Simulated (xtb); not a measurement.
xtb input (GFN1-xTB):

```bash
xtb mol.xyz --gfn 1 --opt tight --chrg 0 --uhf 1
```
mol.xyz:
```
5

N     -1.07507719     0.23822819     0.43303185
C      0.23242619     0.27986572    -0.02358309
O      0.90154781    -0.66954360    -0.33390847
H     -1.71882519     0.69123646    -0.22418744
H      0.63742601     1.31832075     0.00573087
```

Output:

```
-----------------------------------------------------------
     |                   =====================                   |
     |                           x T B                           |
     |                   =====================                   |
     |                         S. Grimme                         |
     |          Mulliken Center for Theoretical Chemistry        |
     |                    University of Bonn                     |
      -----------------------------------------------------------

   xtb is free software: you can redistribute it and/or modify it under
   the terms of the GNU Lesser General Public License as published by
   the Free Software Foundation, either version 3 of the License, or
   (at your option) any later version.

   xtb is distributed in the hope that it will be useful,
   but WITHOUT ANY WARRANTY; without even the implied warranty of
   MERCHANTABILITY or FITNESS FOR A PARTICULAR PURPOSE.  See the
   GNU Lesser General Public License for more details.

   Cite this work as:
   * C. Bannwarth, E. Caldeweyher, S. Ehlert, A. Hansen, P. Pracht,
     J. Seibert, S. Spicher, S. Grimme, WIREs Comput. Mol. Sci., 2020, 11,
     e01493. DOI: 10.1002/wcms.1493

   for GFN2-xTB:
   * C. Bannwarth, S. Ehlert and S. Grimme., J. Chem. Theory Comput., 2019,
     15, 1652-1671. DOI: 10.1021/acs.jctc.8b01176
   for GFN1-xTB:
   * S. Grimme, C. Bannwarth, P. Shushkov, J. Chem. Theory Comput., 2017,
     13, 1989-2009. DOI: 10.1021/acs.jctc.7b00118
   for GFN0-xTB:
   * P. Pracht, E. Caldeweyher, S. Ehlert, S. Grimme, ChemRxiv, 2019, preprint.
     DOI: 10.26434/chemrxiv.8326202.v1
   for GFN-FF:
   * S. Spicher and S. Grimme, Angew. Chem. Int. Ed., 2020, 59, 15665-15673.
     DOI: 10.1002/anie.202004239

   for ALPB and GBSA implicit solvation:
   * S. Ehlert, M. Stahn, S. Spicher, S. Grimme, J. Chem. Theory Comput.,
     2021, 17, 4250-4261. DOI: 10.1021/acs.jctc.1c00471

   for ddCOSMO and CPCM-X implicit solvation:
   * M. Stahn, S. Ehlert, S. Grimme, J. Phys. Chem. A,
     2023, XX, XXXX-XXXX. DOI: 10.1021/acs.jpca.3c04382

   for DFT-D4:
   * E. Caldeweyher, C. Bannwarth and S. Grimme, J. Chem. Phys., 2017,
     147, 034112. DOI: 10.1063/1.4993215
   * E. Caldeweyher, S. Ehlert, A. Hansen, H. Neugebauer, S. Spicher,
     C. Bannwarth and S. Grimme, J. Chem. Phys., 2019, 150, 154122.
     DOI: 10.1063/1.5090222
   * E. Caldeweyher, J.-M. Mewes, S. Ehlert and S. Grimme, Phys. Chem. Chem. Phys.
     2020, 22, 8499-8512. DOI: 10.1039/D0CP00502A

   for sTDA-xTB:
   * S. Grimme and C. Bannwarth, J. Chem. Phys., 2016, 145, 054103.
     DOI: 10.1063/1.4959605

   in the mass-spec context:
   * V. Asgeirsson, C. Bauer and S. Grimme, Chem. Sci., 2017, 8, 4879.
[...]
 integral evaluation            ...        0 min,  0.000 sec ( 31.383%)
 iterations                     ...        0 min,  0.000 sec ( 10.396%)
 molecular gradient             ...        0 min,  0.001 sec ( 51.032%)
 printout                       ...        0 min,  0.000 sec (  3.695%)

         :::::::::::::::::::::::::::::::::::::::::::::::::::::
         ::                     SUMMARY                     ::
         :::::::::::::::::::::::::::::::::::::::::::::::::::::
         :: total energy             -10.988959167730 Eh    ::
         :: gradient norm              0.000202938570 Eh/a0 ::
         :: HOMO-LUMO gap              5.068576924004 eV    ::
         ::.................................................::
         :: SCC energy               -11.095171942370 Eh    ::
         :: -> electrostatic           0.063409157105 Eh    ::
         :: repulsion energy           0.107015080609 Eh    ::
         :: dispersion energy         -0.000802305969 Eh    ::
         :: halogen bond corr.         0.000000000000 Eh    ::
         :: add. restraining           0.000000000000 Eh    ::
         :: total charge               0.000000000000 e     ::
         :::::::::::::::::::::::::::::::::::::::::::::::::::::

           -------------------------------------------------
          |                Property Printout                |
           -------------------------------------------------

    * Orbital Energies and Occupations

         #    Occupation            Energy/Eh            Energy/eV
      -------------------------------------------------------------
         1        2.0000           -0.8083375             -21.9960
         2        2.0000           -0.7999231             -21.7670
         3        2.0000           -0.6633573             -18.0509
         4        2.0000           -0.6399558             -17.4141
         5        2.0000           -0.6047555             -16.4562
         6        2.0000           -0.5827441             -15.8573
         7        2.0000           -0.5064841             -13.7821
         8        2.0000           -0.4698544             -12.7854
         9        1.0000           -0.4376373             -11.9087 (HOMO)
        10                         -0.2513706              -6.8401 (LUMO)
        11                         -0.1576831              -4.2908
        12                         -0.1190928              -3.2407
        13                          0.1919667               5.2237
        14                          0.3085720               8.3967
        15                          0.3732732              10.1573
        16                          0.8096233              22.0310
      -------------------------------------------------------------
                  HL-Gap            0.1862668 Eh            5.0686 eV
             Fermi-level           -0.3991249 Eh          -10.8607 eV

  Mulliken/CM5 charges         n(s)   n(p)   n(d)
     1N    -0.37783 -0.66943   1.509  3.869  0.000
     2C     0.49468  0.57050   0.951  2.554  0.000
     3O    -0.46711 -0.51426   1.726  4.741  0.000
     4H     0.23509  0.42412   0.765  0.000  0.000
     5H     0.11517  0.18907   0.885  0.000  0.000

Wiberg/Mayer (AO) data.
largest (>0.10) Wiberg bond orders for each atom

 ---------------------------------------------------------------------------
     #   Z sym  total        # sym  WBO       # sym  WBO       # sym  WBO
 ---------------------------------------------------------------------------
     1   7 N    2.970 --     2 C    1.519     4 H    0.920     3 O    0.394
                             5 H    0.137
     2   6 C    3.918 --     3 O    1.621     1 N    1.519     5 H    0.764
     3   8 O    2.079 --     2 C    1.621     1 N    0.394
Note: The following floating-point exceptions are signalling: IEEE_DENORMAL
normal termination of xtb
     4   1 H    0.957 --     1 N    0.920
     5   1 H    0.953 --     2 C    0.764     1 N    0.137
 ---------------------------------------------------------------------------

Topologies differ in total number of bonds
Writing topology from bond orders to xtbtopo.mol

 dipole moment from electron density (au)
     X       Y       Z
  -0.8090   1.8044  -0.0122  total (Debye):    5.026

           -------------------------------------------------
          |                Geometry Summary                 |
           -------------------------------------------------

      molecular mass/u    :       44.0327255
   center of mass at/Å    :        0.0745143      -0.0951067      -0.0450276
  moments of inertia/u·Å² :        0.4027568E+01   0.4422476E+02   0.4822707E+02
rotational constants/cm⁻¹ :        0.4185561E+01   0.3811809E+00   0.3495471E+00

 * 2 selected distances

     #   Z          #   Z                                           value/Å
     1   7 N        2   6 C                                       1.2834667 (max)
     2   6 C        3   8 O                                       1.2056013 (min)

 * 2 distinct bonds (by element types)

   Z      Z             #   av. dist./Å        max./Å        min./Å
   6 C    7 N           1     1.2834667     1.2834667     1.2834667
   6 C    8 O           1     1.2056013     1.2056013     1.2056013

optimized geometry written to: xtbopt.xyz

           -------------------------------------------------
          | TOTAL ENERGY              -10.988959167730 Eh   |
          | GRADIENT NORM               0.000202938570 Eh/α |
          | HOMO-LUMO GAP               5.068576924004 eV   |
           -------------------------------------------------

------------------------------------------------------------------------
------------------------------------------------------------------------
 total:
 SCF:
 ANC optimizer:
```
